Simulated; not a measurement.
Problem. Neutral americium: order these configurations by energy. Calculated with a radial shooting solver on a logarithmic mesh with Libxc functionals: scalar-relativistic Kohn-Sham, r2SCAN, spin-polarised, spherical densities, finite nucleus; meta-GGA in the generalised Kohn-Sham scheme; Fermi nuclear charge, rms radius of each element as measured or else 0.836 A^(1/3) + 0.57 fm. Open shells are filled with parallel spins first. [Rn] 5f6 6d1 7s2; [Rn] 5f6 7s2 7p1; [Rn] 5f7 6d1 7s1; [Rn] 5f7 7s1 7p1; [Rn] 5f7 7s2.

Solution. From the lowest, in eV above it: [Rn] 5f7 7s2 0.000; [Rn] 5f7 6d1 7s1 1.440; [Rn] 5f7 7s1 7p1 1.879; [Rn] 5f6 6d1 7s2 3.838; [Rn] 5f6 7s2 7p1 5.530.

Run times: 5 timed runs behind this took 0.51 to 11 s of wall time each (median 0.52 s), on one thread (processor not recorded).
